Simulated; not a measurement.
An input meant for the cluster Nb3Te4 (charge 0, doublet).

```yaml
crystal:
  periodic: [false, false, false]
  atoms:
    - {symbol: Nb, position_ang: [-1.444309, 0.184218, 0.623144]}
    - {symbol: Nb, position_ang: [1.123346, -0.414828, 1.038871]}
    - {symbol: Nb, position_ang: [-1.841764, 0.407860, -1.724165]}
    - {symbol: Te, position_ang: [-1.841764, 0.107860, -2.024165]}
    - {symbol: Te, position_ang: [-0.742114, -2.326823, 1.235905]}
    - {symbol: Te, position_ang: [2.213930, -0.847311, -1.368724]}
    - {symbol: Te, position_ang: [0.261031, 2.174979, 1.526942]}
basis:
  gaussian: {orbitals: def2-mTZVP}
magnetization: {spin_polarized: true, initial_magnetization: 1}
hamiltonian: {xc: {name: HSE06}, dispersion: d3bjatm}
scf: {omitted_lower_state_checks: [starts]}
output: {forces: true}
```

```sh
$ dft run in.yaml --threads 6 --pin off --events-out ev --progress --plain --max-ram 7833MiB
```

It prints (some lines left out):

```
Functional definition: HSE06
2804 factors; integrals over basis functions are off by at most 1.6e-4 eV
136 factors; integrals over basis functions are off by at most 3.1e-6 eV
mean field evaluation 1: about -29272.3792 eV, gradient 1.1e2 eV
mean field evaluation 2: about -28068.4408 eV, gradient 3.3e2 eV
mean field evaluation 4: about -28778.2610 eV, gradient 2.8e2 eV
mean field evaluation 8: about -29328.4119 eV, gradient 3.7e0 eV
mean field evaluation 16: about -29329.9957 eV, gradient 1.3e-2 eV
a density is far from that of the atoms, so the factors are made again for it
2952 factors; integrals over basis functions are off by at most 5.5e-5 eV
137 factors; integrals over basis functions are off by at most 2.1e-6 eV
mean field -29329.99582082 eV, -1077.8574658298 hartree, gradient 1.6e-5 eV, S^2 1.568975; 0 other end points of the search recorded, 0 dependent functions left out
reference -29329.99587096 eV, -1077.8574676724 hartree; 68, 67 occupied and 175, 176 virtual orbitals, 2952 factors
Total energy: -29330.93466279 eV, -1077.8919676359 hartree
Atom 0 at    -1.444309     0.184218     0.623144 Å, force     1.787373     0.754026     6.832573 eV/Å
Atom 1 at     1.123346    -0.414828     1.038871 Å, force    -0.491388     0.637390    -2.314394 eV/Å
Atom 2 at    -1.841764     0.407860    -1.724165 Å, force     2.964424 15703.456537 15709.266106 eV/Å
Atom 3 at    -1.841764     0.107860    -2.024165 Å, force    -2.314645 -15704.376770 -15714.228708 eV/Å
Atom 4 at    -0.742114    -2.326823     1.235905 Å, force    -0.559806     0.020888    -0.140040 eV/Å
Atom 5 at     2.213930    -0.847311    -1.368724 Å, force    -0.744563     0.436824     1.329825 eV/Å
Atom 6 at     0.261031     2.174979     1.526942 Å, force    -0.641395    -0.928894    -0.745362 eV/Å
Dipole moment:    -1.448759     0.535535    -0.418993 e Å
Checks for a lower state left out: starts
```

In this input one atom was put on top of another. Self-consistency was reached. The result belongs to that input, not to the species as meant.

In the def2 sets Nb, Te take a core potential; there is no spin–orbit coupling. HSE06 is defined as in plane-wave codes, on full-range PBE exchange. The charge 0 doublet is spin-contaminated (final ⟨S²⟩ up to 1.57, 0.75 for a pure state).

Time and hardware: the calculation behind this (7 atoms in its input) took 2 min (wall time) on 6 threads of Intel Xeon at 2.5 GHz. The host was shared, so the time is rough. The program was a development build.
